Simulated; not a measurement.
## Which is lower?

The two ends of one reaction step of CH$_{8}$F$_{2}$Si, closed shell (PBE0-D4/def2-TZVP).

A:

```
atom    x (Å)    y (Å)    z (Å)
 Si1  -0.9377  -0.6760  -1.6035
  C2   0.0369   0.3285   1.9297
  H3  -1.2677  -1.0079  -3.0069
  H4  -0.2517  -1.7975  -0.9276
  H5  -2.1363  -0.2367  -0.8577
  H6   1.7398   0.7781  -1.0053
  F7   0.0919   0.5729  -1.6443
  H8   1.0199   0.3122   1.4599
  F9   2.5817   0.7198  -0.6190
 H10   0.1428   0.5973   2.9803
 H11  -0.4242  -0.6573   1.8593
 H12  -0.5953   1.0666   1.4351
```

B:

```tsv
atom	x (Å)	y (Å)	z (Å)
Si1	-0.9783	-1.0271	-0.2338
C2	-0.6766	0.1264	1.1941
H3	0.3160	-1.3570	-0.9326
H4	-1.5156	-2.3428	0.1959
H5	-1.8620	-0.4398	-1.2703
H6	1.6527	1.7492	-0.7839
F7	1.1079	2.4788	-0.5808
H8	1.5533	-0.4429	-1.0082
F9	2.2681	0.1646	-1.0538
H10	-0.2775	1.0820	0.8470
H11	0.0273	-0.3091	1.9066
H12	-1.6151	0.3176	1.7198
```

Program: an electronic-structure code. Basis: def2-TZVPP. Cores are frozen in the correlated methods. B3LYP uses VWN-RPA correlation.

Q: Which structure is lower at CCSD(T), and by how much? (To be estimated.)

A: Computed: A, by 29.02 kcal/mol (electronic energy, against the other). By their contacts, A is a complex of SiH₃F ([F][SiH3]) + CH₄ + HF and B is a complex of CH₆Si ([CH3][SiH3]) + HF + HF.

All methods give the same order:

```json
{"method": "SPW92", "E(B) − E(A) (kcal/mol)": "20.16"}
{"method": "PBE-D4", "E(B) − E(A) (kcal/mol)": "24.05"}
{"method": "BLYP-D4", "E(B) − E(A) (kcal/mol)": "28.11"}
{"method": "r2SCAN-D4", "E(B) − E(A) (kcal/mol)": "27.95"}
{"method": "B97M-V", "E(B) − E(A) (kcal/mol)": "28.75"}
{"method": "PBE0-D4", "E(B) − E(A) (kcal/mol)": "25.54"}
{"method": "B3LYP-D4", "E(B) − E(A) (kcal/mol)": "29.06"}
{"method": "r2SCAN0-D4", "E(B) − E(A) (kcal/mol)": "28.26"}
{"method": "BHLYP-D4", "E(B) − E(A) (kcal/mol)": "31.25"}
{"method": "CAM-B3LYP-D4", "E(B) − E(A) (kcal/mol)": "29.73"}
{"method": "wB97X-V", "E(B) − E(A) (kcal/mol)": "28.87"}
{"method": "wB97M-V", "E(B) − E(A) (kcal/mol)": "28.43"}
{"method": "B2PLYP", "E(B) − E(A) (kcal/mol)": "29.96"}
{"method": "PBE-QIDH", "E(B) − E(A) (kcal/mol)": "27.62"}
{"method": "RPA on PBE", "E(B) − E(A) (kcal/mol)": "30.17"}
{"method": "HF", "E(B) − E(A) (kcal/mol)": "36.84"}
{"method": "MP2", "E(B) − E(A) (kcal/mol)": "29.09"}
{"method": "CCSD", "E(B) − E(A) (kcal/mol)": "30.10"}
{"method": "CCSD(T)", "E(B) − E(A) (kcal/mol)": "29.02"}
```

T1 diagnostic: at most 0.010.

Labels in which every atom is bracketed show which atoms are joined, not bond orders.

For scale, one of the runs: CCSD(T)/def2-TZVPP, 247 basis functions (an equivalent command: `dft run in.yaml --threads 4`). Hardware: 4 CPU threads, shared host. Wall time 2.5 min; peak host memory 5.2 GiB.
